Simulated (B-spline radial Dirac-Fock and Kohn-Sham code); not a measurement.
# Form factor and incoherent scattering function of Se⁴⁺

System: selenium as Se⁴⁺, configuration [Ar] 3d9 4s2 4p1 (not the ground configuration).

These are calculated numbers from a radial B-spline solver; the model is configuration-average Dirac-Fock orbitals. f₀ is the Fourier transform of the spherical electron density, S the Waller-Hartree incoherent function, and s = sin θ/λ.

```
s (Å⁻¹)      f₀       S
      0  30.000   0.000
    0.1  28.870   1.356
   0.11  28.649   1.601
   0.13  28.164   2.119
   0.15  27.630   2.657
   0.18  26.761   3.472
    0.2  26.151   4.004
   0.23  25.211   4.772
   0.27  23.950   5.735
   0.31  22.712   6.639
   0.36  21.228   7.720
   0.42  19.552   8.976
   0.48  17.985  10.192
   0.56  16.052  11.726
   0.65  14.089  13.304
   0.75  12.195  14.877
   0.86  10.482  16.413
      1   8.839  18.105
   1.15   7.626  19.617
   1.33   6.677  21.073
   1.54   5.949  22.396
   1.78   5.316  23.575
   2.06   4.649  24.666
```

f₀ starts at the number of electrons, 30, and has fallen to half at s ≈ 0.61 Å⁻¹. The sum of ⟨r²⟩ over the electrons is 16.28 bohr².
